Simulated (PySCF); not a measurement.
Compound: C₅H₁₁AsO.
Cartesian coordinates in Å at the GFN2-xTB level; atoms count from 1:
```
atom  x, y, z in Å
O1     2.860    0.301   -0.628
C2     1.760   -0.548   -0.416
C3     0.774    0.025    0.602
C4    -0.435   -0.887    0.829
C5    -1.549   -0.483   -0.129
C6    -1.754    1.016    0.037
As7    0.062    1.813    0.019
H8     2.543    1.109   -1.055
H9     2.186   -1.485   -0.043
H10    1.245   -0.761   -1.367
H11    1.325    0.156    1.541
H12   -0.160   -1.936    0.696
H13   -0.794   -0.762    1.855
H14   -1.243   -0.705   -1.156
H15   -2.466   -1.041    0.077
H16   -2.222    1.226    1.003
H17   -2.392    1.440   -0.740
H18    0.251    1.529   -1.466
```

Four sets of settings were typed for PySCF runs (density fitting) on one GFN2-xTB geometry. Runs with no stated cap are allowed at least 80 cycles.

Problem. One run ended without self-consistency. Which?
A. PBE0/pcSseg-1, IEF-PCM chloroform, grid level 4, damping 0.3 at the start, DIIS from the seventh cycle
B. OPBE/pcSseg-1, DIIS off, start guess random, at most 75 cycles
C. PBE0/def2-SVPD
D. BP86/6-311G**, grid level 1, start guess atom

Solution. B. The energy swings between two values 230 Eh apart, cycle after cycle, with a gradient of 3.9e+01 at cycle 75; DIIS was off. Go back to DIIS and the default start guess. Its energy and orbitals aren't self-consistent and shouldn't be used.

The end of its output:
```
cycle  70  E = -1789.4042915814  dE =  2.337e+02  |g| = 3.529e+01  |ddm| = 4.606e+01
cycle  71  E = -2023.0875915435  dE = -2.337e+02  |g| = 3.908e+01  |ddm| = 4.606e+01
cycle  72  E = -1789.4042915814  dE =  2.337e+02  |g| = 3.529e+01  |ddm| = 4.606e+01
cycle  73  E = -2023.0875915435  dE = -2.337e+02  |g| = 3.908e+01  |ddm| = 4.606e+01
cycle  74  E = -1789.4042915814  dE =  2.337e+02  |g| = 3.529e+01  |ddm| = 4.606e+01
cycle  75  E = -2023.0875915435  dE = -2.337e+02  |g| = 3.908e+01  |ddm| = 4.606e+01
SCF not converged, last energy = -2023.0875915435
```

The others met their thresholds:

```tsv
settings	basis functions	SCF cycles	E (Eh)	HOMO (eV)	LUMO (eV)	dipole (D)
PBE0/def2-SVPD	249	11	-2507.2028	-7.00	0.10	2.46
BP86/6-311G**, grid level 1, start guess atom	218	15	-2508.5456	-5.93	-0.61	2.20
PBE0/pcSseg-1, IEF-PCM chloroform, grid level 4, damping 0.3 at the start, DIIS from the seventh cycle	198	12	-2507.3894	-6.94	0.50	2.81
```

Cycle counts include a coarse-grid stage where the run had one. All basis functions are spherical, in the Pople sets too.

Run times: 4 timed runs behind this (inputs of 18 atoms; 1 unconverged or failed) lasted 44 s to 2.8 min of wall time each, on one thread of Intel Xeon Platinum 8488C. Among them: TDDFT BP86/6-311G**, 44 s; TDDFT PBE0/def2-SVPD, 50 s; PBE0/pcSseg-1 NMR shielding, 67 s. Each time covers all that its run computed. The hosts were shared, so the times are rough.
